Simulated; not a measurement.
Reactions of ClH$_{5}$OSSi$_{2}$, SMILES `O[SiH2]S[SiH2]Cl`.

Isolated molecules relaxed with PBE0-D4/def2-TZVP; ΔE leaves out vibrations. CBS: MP2 limit from def2 TZ/QZ plus the TZ coupled-cluster correction, frozen cores. This one scheme is used for every species, atoms too. No spin–orbit coupling; open shells (•) take unrestricted orbitals. Spin–orbit coupling would lower the free atoms: a little for Cl. One conformer a species, not always the lowest.

(1) Order these by ΔE at CCSD(T)/CBS, lowest first. (An estimate is asked.)
A. `O[SiH2]S[SiH2]Cl` + H₂ → `O[SiH2]S[SiH3]` + HCl
B. `O[SiH2]S[SiH2]Cl` + H–F → `F[SiH2]S[SiH2]Cl` + H₂O
C. `O[SiH2]S[SiH2]Cl` → `O[SiH2]S` + `[SiH]Cl`
D. `O[SiH2]S[SiH2]Cl` → Cl• + `O[SiH2]S[SiH2]`•
E. `O[SiH2]S[SiH2]Cl` + CH₄ → `C[SiH2]S[SiH2]Cl` + H₂O
F. `O[SiH2]S[SiH2]Cl` + `O[SiH](Cl)Cl` → `O[SiH2]O[SiH](Cl)Cl` + `S[SiH2]Cl`
G. `O[SiH2]S[SiH2]Cl` + `BNC` → `BN(C)[SiH2]Cl` + `O[SiH2]S`
H. `O[SiH2]S[SiH2]Cl` + CH₃OH → `CO[SiH2]S[SiH2]O` + HCl

Largest T1 diagnostic: 0.015, for `O[SiH2]S[SiH2]`•.

Answers

(1) F (-52.6 kJ/mol), B (-36.1 kJ/mol), H (-9.3 kJ/mol), G (+19.2 kJ/mol), A (+81.5 kJ/mol), E (+102.2 kJ/mol), C (+265.1 kJ/mol), D (+472.8 kJ/mol).

Wall-clock times of runs on species here: PBE0-D4/def2-TZVP relaxation (19 runs), 0.15 s to 2.4 min each. They ran on 2 to 4 threads of various AMD EPYC, Arm Neoverse and Intel Xeon processors (where recorded), plus one NVIDIA H100 GPU for 4 of the runs. Some shared hosts and GPUs; development build.
